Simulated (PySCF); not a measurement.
**Basis-set dependence of population analyses: `C[C@H](F)[GeH2][SiH3]`**

C2H9FGeSi.
Numbering: `[CH3:1][C@H:2]([F:3])[GeH2:4][SiH3:5]` (hydrogens: H6, H7, H8 on C1; H9 on C2; H10, H11 on Ge4; H12, H13, H14 on Si5)

Geometry (PBE0-D3(BJ)/def2-SVP, Å), atoms numbered from 1 in this order:
```xyz
14
C2H9FGeSi angstrom
C      1.6634   -0.8260   -0.3016
C      1.3545    0.6507   -0.2725
F      1.3936    1.1037    1.0414
Ge    -0.4493    1.1268   -0.9573
Si    -2.0204    0.3595    0.6563
H      1.7073   -1.1902   -1.3391
H      0.8993   -1.4092    0.2351
H      2.6371   -1.0215    0.1748
H      2.1207    1.2124   -0.8350
H     -0.5332    2.6573   -1.1160
H     -0.6724    0.4756   -2.3390
H     -1.8280    1.0965    1.9403
H     -3.4214    0.5693    0.1787
H     -1.8155   -1.1016    0.9029
```

PBE0 throughout (PySCF), one geometry, spherical d and f functions. Geometry: PBE0-D3(BJ)/def2-SVP, one conformer, isolated molecule. The calculation is non-relativistic, for germanium too. Atoms taken as equivalent share a column and are averaged. The first 7 of 10 kinds of atom are listed.

Mulliken charges (e):

```tsv
basis	functions	C1	C2	F3	Ge4	Si5	H6/H7/H8	H9
pcSseg-0	83	-0.658	-0.300	-0.376	+0.270	+0.099	+0.248	+0.259
6-31G*	110	-0.579	+0.142	-0.343	-0.067	+0.173	+0.192	+0.169
cc-pVDZ	132	-0.076	+0.009	-0.246	+0.162	+0.084	+0.057	+0.050
def2-SVP	137	-0.074	+0.016	-0.280	+0.182	+0.173	+0.056	+0.058
aug-cc-pVDZ	213	+0.332	+0.860	-0.501	-0.185	-1.137	-0.138	-0.401
def2-TZVP	232	-0.364	+0.038	-0.226	+0.062	-0.014	+0.132	+0.103
cc-pVTZ	293	-0.297	+0.072	-0.234	+0.222	+0.033	+0.107	+0.067
```

IAO charges (e):

```json
{"basis": "pcSseg-0", "functions": "83", "C1": "-0.436", "C2": "-0.069", "F3": "-0.294", "Ge4": "+0.281", "Si5": "+0.120", "H6/H7/H8": "+0.153", "H9": "+0.150"}
{"basis": "6-31G*", "functions": "110", "C1": "-0.425", "C2": "-0.019", "F3": "-0.318", "Ge4": "+0.296", "Si5": "+0.287", "H6/H7/H8": "+0.147", "H9": "+0.136"}
{"basis": "cc-pVDZ", "functions": "132", "C1": "-0.425", "C2": "-0.023", "F3": "-0.319", "Ge4": "+0.324", "Si5": "+0.275", "H6/H7/H8": "+0.147", "H9": "+0.137"}
{"basis": "def2-SVP", "functions": "137", "C1": "-0.415", "C2": "-0.024", "F3": "-0.321", "Ge4": "+0.329", "Si5": "+0.290", "H6/H7/H8": "+0.144", "H9": "+0.135"}
{"basis": "aug-cc-pVDZ", "functions": "213", "C1": "-0.433", "C2": "-0.023", "F3": "-0.335", "Ge4": "+0.327", "Si5": "+0.275", "H6/H7/H8": "+0.151", "H9": "+0.143"}
{"basis": "def2-TZVP", "functions": "232", "C1": "-0.436", "C2": "-0.026", "F3": "-0.335", "Ge4": "+0.334", "Si5": "+0.307", "H6/H7/H8": "+0.152", "H9": "+0.143"}
{"basis": "cc-pVTZ", "functions": "293", "C1": "-0.437", "C2": "-0.026", "F3": "-0.332", "Ge4": "+0.335", "Si5": "+0.292", "H6/H7/H8": "+0.152", "H9": "+0.143"}
```

Hirshfeld charges (e):

```tsv
basis	functions	C1	C2	F3	Ge4	Si5	H6/H7/H8	H9
pcSseg-0	83	-0.115	+0.001	-0.133	+0.242	+0.199	+0.039	+0.032
6-31G*	110	-0.104	+0.001	-0.116	+0.171	+0.192	+0.044	+0.042
cc-pVDZ	132	-0.120	-0.009	-0.107	+0.214	+0.207	+0.044	+0.037
def2-SVP	137	-0.123	-0.006	-0.115	+0.215	+0.216	+0.045	+0.038
aug-cc-pVDZ	213	-0.135	-0.022	-0.119	+0.225	+0.207	+0.048	+0.042
def2-TZVP	232	-0.130	-0.017	-0.119	+0.223	+0.207	+0.047	+0.041
cc-pVTZ	293	-0.129	-0.019	-0.113	+0.223	+0.204	+0.047	+0.041
```

Some averages cover members that differ in this geometry, most widely: H6/H7/H8, Mulliken in aug-cc-pVDZ -0.156 to -0.122 e.

Question: Which scheme is steadiest as the basis changes?

Answer: Largest range over the bases for any column: Hirshfeld 0.07 e, IAO 0.19 e, Mulliken 1.31 e. Hirshfeld charges move least and Mulliken charges most, counted in e.

Question: How much do the charges still move between the two largest bases, def2-TZVP and cc-pVTZ?

Answer: At most, over all atoms: Mulliken 0.160 e, IAO 0.015 e, Hirshfeld 0.006 e.

Question: What do the same runs give for the total energy, the frontier levels and the dipole moment?

Answer: 
```
      basis  energy (Eh)  HOMO (eV)  LUMO (eV)  μ (D)
   pcSseg-0   -2544.2125      -8.10       0.39   1.81
     6-31G*   -2547.0590      -7.70       0.54   1.57
    cc-pVDZ   -2547.3418      -7.76       0.49   1.53
   def2-SVP   -2546.8822      -7.85       0.43   1.60
aug-cc-pVDZ   -2547.3599      -7.87      -0.21   1.63
  def2-TZVP   -2547.4527      -7.86       0.22   1.59
    cc-pVTZ   -2547.4862      -7.84       0.22   1.57
```

The dipole is fixed by the density alone, so its range of 0.28 D shows that the density itself changes with the basis, not only its division among atoms.

Wall times with 14 atoms in the input: PBE0/pcSseg-0 NMR shielding, 7.9 s; PBE0/6-31G* NMR shielding, 12 s; PBE0/def2-SVP NMR shielding, 15 s; PBE0/cc-pVDZ NMR shielding, 16 s; PBE0/aug-cc-pVDZ NMR shielding, 33 s; PBE0/def2-TZVP NMR shielding, 35 s; PBE0/cc-pVTZ NMR shielding, 52 s. They ran on one thread of Arm Neoverse V2. The times give a sense of scale, and aren't a controlled comparison. The hosts were shared with other jobs, which can slow a run.
